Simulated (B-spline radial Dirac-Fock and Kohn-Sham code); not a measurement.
ΔSCF core binding energies without Breit or QED terms, calculated with an atomic code on a B-spline grid.

A sound run for dubnium as Db³⁺, configuration [Rn] 5f14 6d2 (predicted ground configuration): The ground state converged in 10 iterations, with total energy -39696.53330 Ha, virial ratio 1.74838 and highest orbital energy -31.36 eV. ΔSCF binding energies: K (1s) 161945.6 eV, L3 (2p3/2) 23517.1 eV, M5 (3d5/2) 5198.4 eV.

A second run, with one unsound setting: The ground state converged in 10 iterations, with total energy -27474.54608 Ha, virial ratio 1.65805 and highest orbital energy -22.78 eV. ΔSCF binding energies: K (1s) 103370.7 eV, L3 (2p3/2) 19381.9 eV, M5 (3d5/2) 6883.9 eV.

```
iter   energy (Ha)        error
   1   -26846.88504357  2.25e+01
   2   -27404.75253136  8.81e+00
   3   -27466.64085357  3.06e+00
   4   -27473.64849742  1.42e+00
   5   -27474.45093284  2.74e-01
   6   -27474.54576155  1.39e-02
   7   -27474.54607386  5.24e-04
   8   -27474.54607702  4.69e-05
   9   -27474.54607705  5.89e-06
  10   -27474.54607705  1.43e-07
```

Task: Which fault fits the second run best?
A. mesh too coarse
B. functional not served
C. damping too heavy
D. too few iterations

Result: A. The input had h = 2.0: h is too large to resolve the orbitals.
